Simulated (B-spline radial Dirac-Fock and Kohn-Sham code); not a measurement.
**Photoelectron lines of Bk⁴⁺ at Al Kα (taken as 1486.9 eV)**

System: berkelium as Bk⁴⁺ in the configuration [Rn] 5f7.

Calculated with an atomic code on a B-spline grid, using the independent-particle Dirac-Slater model, thresholds from Dirac-Fock. The asymmetry parameter β is from the dipole term alone. Kinetic energies are from the vacuum level. Open shells are spread statistically over j, without multiplet splitting.

| subshell | electrons | binding (eV) | kinetic (eV) | σ (kb) | β |
| --- | --- | --- | --- | --- | --- |
| N3 (4p3/2) | 4 | 1309.5 | 177.4 | 118 | 0.21 |
| N4 (4d3/2) | 4 | 1014.5 | 472.4 | 167 | 0.27 |
| N5 (4d5/2) | 6 | 957.9 | 529.0 | 261 | 0.69 |
| N6 (4f5/2) | 6 | 567.6 | 919.3 | 392 | 0.83 |
| N7 (4f7/2) | 8 | 552.7 | 934.2 | 501 | 0.87 |
| O1 (5s) | 2 | 459.5 | 1027.4 | 11.0 | 1.44 |
| O2 (5p1/2) | 2 | 382.2 | 1104.7 | 9.29 | 1.16 |
| O3 (5p3/2) | 4 | 304.3 | 1182.6 | 36.9 | 1.17 |
| O4 (5d3/2) | 4 | 188.0 | 1298.9 | 39.7 | 0.95 |
| O5 (5d5/2) | 6 | 176.2 | 1310.7 | 59.0 | 1.24 |
| O6 (5f5/2) | 3 | 53.80 | 1433.1 | 19.3 | 1.06 |
| O7 (5f7/2) | 4 | 52.16 | 1434.7 | 24.3 | 1.07 |
| P1 (6s) | 2 | 107.1 | 1379.8 | 2.63 | 1.50 |
| P2 (6p1/2) | 2 | 80.93 | 1406.0 | 1.98 | 1.31 |
| P3 (6p3/2) | 4 | 66.31 | 1420.6 | 6.80 | 1.26 |

Branching ratios of the spin-orbit partners (statistical value in brackets): 4d 1.56 (1.50), 4f 1.28 (1.33), 5p 3.97 (2.00), 5d 1.49 (1.50), 5f 1.26 (1.33), 6p 3.44 (2.00).
